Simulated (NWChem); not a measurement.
```tsv
	SMILES	formula	geometry optimised at
A	[CH3][Al]([OH])[N]=C=O	C2H4AlNO2	PBE0/def2-SVP
B	[OH][In]([PH2])[PH2]	InP2H5O	PBE0/def2-SVP
C	Cl[Te]C	CH3ClTe	PBE0/def2-SVP
D	FB[AsH2]	BAsH3F	PBE0/def2-SVP
```

**Question.** Rank by dipole moment, lowest first, as NWChem gives it at PBE/def2-SVP; def2 core potentials past Kr. Flexible species stand in one conformer each, which need not be the lowest.

**Answer.** D (0.56 D), A (1.52 D), B (1.89 D), C (2.44 D)
